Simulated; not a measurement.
`O[SiH](O)C[SiH2]F` → `C[SiH2]F` + `O[Si]O`  (silylene formation by 1,1-elimination)

Program: an electronic-structure code. Geometries: PBE0-D4/def2-TZVP. ΔE: electronic, gas phase. CCSD(T)/CBS adds triple-zeta CCSD(T) − MP2 to the extrapolated MP2 energy (def2 sets, frozen cores). This one scheme is used for every species. Functionals use def2-TZVPP. B3LYP here is the variant with VWN-RPA as its local correlation; programs differ in this. Each species was taken in one conformer, which may not be the lowest.

CCSD(T)/CBS gives +153.8 kJ/mol.

Q: Another level gave +129.3 kJ/mol. Which?
A. PBE/def2-TZVPP
B. B2PLYP/def2-TZVPP
C. B3LYP/def2-TZVPP
D. r2SCAN/def2-TZVPP

A: A. PBE 129.3, B3LYP 122.5, r2SCAN 161.0, B2PLYP 138.6 kJ/mol.

Largest T1 diagnostic among the species: 0.015.

The D4 term adds +21.1 kJ/mol with B3LYP and +11.7 kJ/mol with PBE0; it sums over pairs of atoms, weighted by their polarisabilities, and B3LYP, whose exchange is more repulsive, gets the larger term. In def2-TZVPP, CCSD(T) changes the Hartree–Fock value by +7.0 kJ/mol (the triples alone add +1.3 kJ/mol) and MP2 changes it by +20.0 kJ/mol. From PBE to PBE0 (25 % exact exchange), in def2-TZVPP and without D4, ΔE moves by +19.0 kJ/mol.

CCSD(T)/CBS has its own doubt, a few kJ/mol and more with outer-core shells, so smaller differences from it don't rank the levels.

Wall times of runs on species here (5 to 13 atoms): PBE0-D4/def2-TZVPP single point (3 runs), 0.6 to 16 s each on 2 threads, plus one NVIDIA H100 GPU for one of the runs; PBE0-D4/def2-TZVP vibrational analysis (2 runs), 16 to 59 s each on 2 threads. The processor was AMD EPYC 7R13 (where recorded). Some hosts and some GPUs were shared, so the times are rough. The program was a development build.
